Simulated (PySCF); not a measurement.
**NMR problem set**

Relativity neglected, one computed conformer, isolated molecule, rapidly exchanging positions averaged. GFN2-xTB structure; PBE0/pcSseg-1 with gauge-including orbitals; PySCF.

Referencing at the same level of theory: TMS for 1H, 13C. Splittings of carbon signals by F and P are missing where no couplings were computed. Where no couplings were computed, multiplicities follow the n + 1 count of equivalent neighbours, and m marks all less simple cases (inequivalent or close neighbours, rings, F or P nearby). Shifts are as computed. Against solution values, carbons near 30 ppm lie about +3 ppm off and those near 130 ppm about +5 ppm; carbons on Cl a further +6 ppm. Of 1211 compounds with measured shifts, 218 miss one by over three times the rms of a fit or turn the order of signals round; such compounds aren't used in these exercises. Carbons bonded to Cl come out too deshielded.

(1) C5H11ClOSi2. 1H NMR (500 MHz, computed): δ 4.46 (s, 3H), 4.39 (s, 3H), 2.89 (q, 2H), 1.30 (t, 3H). 13C{1H} NMR (computed): δ 181.0 (C), 181.0 (C), 166.2 (C), 34.5 (CH2), 16.5 (CH3). Identify the compound.

(2) C5H5ClFNO. 1H NMR (300 MHz, computed): δ 6.80 (m, 1H), 5.01 (s, 2H), 4.04 (s, 2H). 13C{1H} NMR (computed): δ 147.6 (C), 144.4 (CH), 119.2 (C), 57.5 (CH2), 49.2 (CH2). Give a structure.

Results:

(1) `C(=C(CC)C(=O)Cl)([SiH3])[SiH3]`. Rings plus π bonds: 2 (no ring in the answer). 5 carbon signals for 5 carbons: no two carbons are equivalent. Carbon types of the structure: 3 × C, 1 × CH2, 1 × CH3, leaving 6 H on heteroatoms. δC 181.0: β carbon of a C=C–C=O unit; conjugation with the carbonyl draws π density from the β position. δC 181.0: carbonyl carbon. δC 166.2: α carbon of a C=C–C=O unit. δH 2.89: hydrogen on an allylic sp3 CH2; allylic position.

This is the structure that produced the data.

(2) `N#CCO/C(=C\F)CCl`. The formula gives 3 degrees of unsaturation (no ring in the answer). 5 carbon signals for 5 carbons: no two carbons are equivalent. Carbon types of the structure: 2 × C, 1 × CH, 2 × CH2, which accounts for all hydrogens. δC 147.6: alkene carbon bearing oxygen; an sp2 carbon further deshielded by the attached heteroatom. δC 144.4: β carbon of an enol-ether or enamine type C=C. δC 119.2: nitrile carbon; typical of a nitrile. δC 49.2: allylic sp3 CH2 bonded to Cl; the inductive effect lowers its shielding.

The shifts were computed for this structure.

Of two timed runs behind this (PBE0/pcSseg-1 NMR shielding; inputs of 14 to 20 atoms), the shorter needed 29 s of wall time and the longer 66 s, on one thread of Arm Neoverse V1 or Arm Neoverse V2. The hosts were shared with other jobs.
